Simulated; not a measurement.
Calculated with an electronic-structure code (gas phase, PBE0-D4/def2-TZVP geometries, no zero-point term in ΔE). CCSD(T)/CBS adds triple-zeta CCSD(T) − MP2 to the extrapolated MP2 energy (def2 sets, frozen cores). This one scheme is used for every species. Functionals use def2-TZVPP. B3LYP here is the variant with VWN-RPA as its local correlation; programs differ in this. For Ge outer-core shells are correlated without core-valence functions, which leaves a few kJ/mol of doubt a bond. Scalar relativity is left out up to krypton. Each species was taken in one conformer, which may not be the lowest.

Reaction (substitution at a C–Si bond): `F[SiH2][CH2][GeH3]` + `BO` → `BO[CH2][GeH3]` + `F[SiH3]`

(1) Is it downhill or uphill in electronic energy at CCSD(T)/CBS, and by how much? (Estimate.)

(2) What do these levels give: r2SCAN-D4, PBE0-D4, B3LYP-D4, ωB97X-V, PBE, HF/def2-TZVPP, MP2/def2-TZVPP, SCS-MP2/def2-TZVPP, CCSD(T)/def2-TZVPP, SCS-MP2/def2-QZVPP, HF/CBS(def2), CCSD/CBS(def2)? (Best estimate.)

Largest T1 diagnostic among the species: 0.014.

Results:

(1) The calculation gave: Uphill: ΔE = +120.1 kJ/mol.

(2) Computed: r2SCAN-D4 117.9, PBE0-D4 118.5, B3LYP-D4 108.7, ωB97X-V 112.3, PBE 111.4, HF/def2-TZVPP 106.8, MP2/def2-TZVPP 124.3, SCS-MP2/def2-TZVPP 115.8, CCSD(T)/def2-TZVPP 116.3, SCS-MP2/def2-QZVPP 118.1, HF/CBS(def2) 106.6, CCSD/CBS(def2) 119.7 kJ/mol.

In def2-TZVPP, CCSD(T) changes the Hartree–Fock value by +9.5 kJ/mol (the triples alone add +0.4 kJ/mol) and MP2 changes it by +17.5 kJ/mol. From PBE to PBE0 (25 % exact exchange), in def2-TZVPP and without D4, ΔE moves by +5.6 kJ/mol.

Wall times of runs on species here (5 to 11 atoms): PBE0-D4/def2-TZVPP single point (4 runs), 0.55 to 3.4 s each; wB97X-V/def2-TZVPP single point (4 runs), 2 to 8.5 s each; PBE0-D4/def2-TZVP vibrational analysis (3 runs), 7.5 s to 2.2 min each; CCSD(T)/def2-TZVPP single point (4 runs), 1.4 s to 2.9 min each. They ran on 2 to 4 threads of Arm Neoverse V1 (where recorded). Some hosts were shared with other jobs. The program was a development build.
